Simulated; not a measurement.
Consider the ligand exchange at a Ge–Se bond: `[SiH3][Se][GeH3]` + `C=C(N)O` → `C=C(N)[O][GeH3]` + `[SiH3][SeH]`.

Isolated molecules relaxed with PBE0-D4/def2-TZVP; ΔE leaves out vibrations. CBS: MP2 limit from def2 TZ/QZ plus the TZ coupled-cluster correction, frozen cores. Functionals use def2-TZVPP. For Ge, Se outer-core shells are correlated without core-valence functions, which leaves a few kJ/mol of doubt a bond. Scalar relativity is left out up to krypton. Each species was taken in one conformer, which may not be the lowest.

`[SiH3][Se][GeH3]`:

```xyz
9

Si    0.984   -1.169    0.749
Se    0.133   -0.875   -1.339
Ge   -0.985    1.135   -0.820
H     1.861   -0.031    1.130
H     1.774   -2.424    0.709
H    -0.103   -1.286    1.755
H     0.030    2.187   -0.348
H    -1.669    1.583   -2.117
H    -2.024    0.882    0.283
```

`C=C(N)O`:

Z-matrix (Å, degrees):
```
C
C 1 1.338
H 1 1.080 2 120.9
H 1 1.081 2 120.9 3 -177.8
N 2 1.376 1 126.3 3 4.1
O 2 1.355 1 124.2 3 -178.6
H 5 1.008 2 113.9 1 -150.1
H 5 1.006 2 114.7 1 -17.1
H 6 0.961 2 108.3 1 3.3
```

`C=C(N)[O][GeH3]`:

```xyz
12

C     1.907   -0.638   -0.192
C     0.649   -0.230   -0.364
N    -0.393   -1.014   -0.863
O     0.249    1.008   -0.010
Ge   -1.286    1.185    0.925
H     2.614   -0.009    0.328
H     2.237   -1.594   -0.574
H    -0.898   -0.566   -1.617
H    -0.103   -1.944   -1.125
H    -2.494    1.059   -0.017
H    -1.169    2.613    1.470
H    -1.312    0.130    2.038
```

`[SiH3][SeH]`:

Cartesian coordinates in Å:
```
Si -0.001 -0.540 -0.200
Se -0.687 1.221 1.074
H -0.164 -0.260 -1.648
H -0.882 -1.664 0.201
H 1.417 -0.884 0.071
H 0.318 2.127 0.502
```

```csv
level,ΔE (kcal/mol),difference from CCSD(T)/CBS
r2SCAN-D4,10.6,0.8
ωB97M-V,9.8,0.0
B2PLYP,9.1,-0.7
r2SCAN,10.7,0.9
MP2/def2-TZVPP,9.5,-0.3
CCSD/def2-TZVPP,8.4,-1.4
MP2/def2-QZVPP,10.3,0.5
SCS-MP2/def2-QZVPP,8.8,-1.0
HF/CBS(def2),8.4,-1.4
CCSD/CBS(def2),9.9,0.1
CCSD(T)/CBS,9.8,0
```

Largest T1 diagnostic among the species: 0.012.

CCSD(T)/CBS has its own doubt, a few kJ/mol and more with outer-core shells, so smaller differences from it don't rank the levels.

Wall times of runs on species here (6 to 12 atoms): PBE0-D4/def2-TZVPP single point (4 runs), 1.4 to 4.2 s each; B97M-V/def2-TZVPP single point (3 runs), 3.2 to 14 s each; wB97M-V/def2-TZVPP single point (4 runs), 4.6 to 16 s each; MP2/def2-QZVPP single point (4 runs), 7.5 to 39 s each; CCSD(T)/def2-TZVPP single point (4 runs), 10 s to 7.1 min each; PBE0-D4/def2-TZVP vibrational analysis (3 runs), 33 s to 2.6 min each. They ran on 2 to 4 threads of various Arm Neoverse and Intel Xeon processors (where recorded). Some hosts were shared, and the program was a development build.
